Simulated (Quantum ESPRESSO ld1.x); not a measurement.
The radon ion Rn18+, 68 electrons, occupied as [Xe] 4f14.

Calculated with ld1.x of Quantum ESPRESSO 7.5: scalar-relativistic Kohn-Sham, revPBE, spin-unpolarised, spherical densities, point nucleus.

Energy parts (hartree):
| part | energy |
|---|---|
| total | -23447.370 |
| kinetic | 26928.317 |
| electron-nucleus | -57882.715 |
| Hartree | 7912.494 |
| exchange-correlation | -405.467 |

Orbitals (lengths in bohr, moments of r in powers of bohr):
| orbital | occ. | eigenvalue (hartree) | <1/r> |
|---|---|---|---|
| 1s | 2 | -3639.99 | 109.5 |
| 2s | 2 | -674.644 | 25.75 |
| 2p | 6 | -573.980 | 22.18 |
| 3s | 2 | -176.098 | 9.533 |
| 3p | 6 | -147.640 | 8.511 |
| 3d | 10 | -120.499 | 7.956 |
| 4s | 2 | -52.5087 | 4.139 |
| 4p | 6 | -43.1630 | 3.695 |
| 4d | 10 | -32.9314 | 3.341 |
| 4f | 14 | -21.7754 | 2.994 |
| 5s | 2 | -20.4142 | 1.900 |
| 5p | 6 | -17.3855 | 1.696 |
| 5d | 0 | -13.8537 | 1.485 |
| 6s | 0 | -10.8327 | 1.055 |

The highest occupied level is 5p at -473.08 eV. For comparison, the ionisation energy in NIST's Atomic Spectra Database is 488 eV (theoretical). In exact Kohn-Sham theory the highest level is minus the ionisation energy, but local and semilocal functionals leave it too shallow, through self-interaction and a potential that decays too fast; potentials with the right tail come closer.

Beside tabulated values, note that scalar-relativistic runs lack spin-orbit coupling.

Time and hardware: the run behind this took 0.77 s on one thread (processor not recorded).
